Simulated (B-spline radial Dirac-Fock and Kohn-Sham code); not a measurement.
## Magnetic form factor of the 3d shell of Th⁶⁶⁺

System: thorium as Th⁶⁶⁺, configuration [Ar] 3d6.

The run's input, task.json:

```json
{"items": [{
  "Z": 90,
  "q": 66,
  "cfg": [[1, 0, 2], [2, 0, 2], [2, 1, 6], [3, 0, 2], [3, 1, 6], [3, 2, 6]],
  "A": 232,
  "rrms": 5.7848,
  "do": ["scatter"],
  "s": [0.0, 0.05, 0.1, 0.15, 0.2, 0.25, 0.3, 0.35, 0.4, 0.45, 0.5, 0.6, 0.7, 0.8, 0.9, 1.0, 1.1, 1.2, 1.4, 1.6, 1.8, 2.0, 2.5, 3.0, 3.5, 4.0, 5.0, 6.0],
  "pz": [0, 0.1, 0.14, 0.21, 0.3, 0.43, 0.63, 0.91, 1.3, 1.9, 2.7, 3.9, 5.7, 8.2, 12.0, 17.0, 25.0, 36.0, 52.0, 75.0, 110.0],
  "hv_scatter": [1000, 2000, 5000, 8047.8, 10000, 20000, 200000, 500000]
}]}
```

Command: `python xray_run.py task.json out`

The computed values come from an atomic code on a B-spline grid: relativistic Hartree-Fock (Dirac-Fock) wave functions, averaged over the configuration. ⟨j_K⟩ is the integral of the 3d radial density with the spherical Bessel function j_K(4πsr), s = sin θ/λ.

```
s (Å⁻¹)    ⟨j0⟩    ⟨j2⟩    ⟨j4⟩
      0  1.0000  0.0000  0.0000
   0.05  0.9996  0.0002  0.0000
    0.1  0.9985  0.0006  0.0000
   0.15  0.9966  0.0014  0.0000
    0.2  0.9939  0.0024  0.0000
   0.25  0.9905  0.0038  0.0000
    0.3  0.9863  0.0055  0.0000
   0.35  0.9814  0.0074  0.0000
    0.4  0.9758  0.0096  0.0000
   0.45  0.9694  0.0121  0.0001
    0.5  0.9624  0.0149  0.0001
    0.6  0.9463  0.0212  0.0002
    0.7  0.9277  0.0285  0.0003
    0.8  0.9066  0.0366  0.0006
    0.9  0.8833  0.0455  0.0009
      1  0.8579  0.0550  0.0014
    1.1  0.8307  0.0650  0.0019
    1.2  0.8020  0.0755  0.0027
    1.4  0.7405  0.0972  0.0047
    1.6  0.6753  0.1192  0.0076
```

Radial moments of the shell: ⟨r²⟩ = 0.02080, ⟨r⁴⟩ = 0.0007259, ⟨r⁶⟩ = 3.822e-05 in powers of bohr.
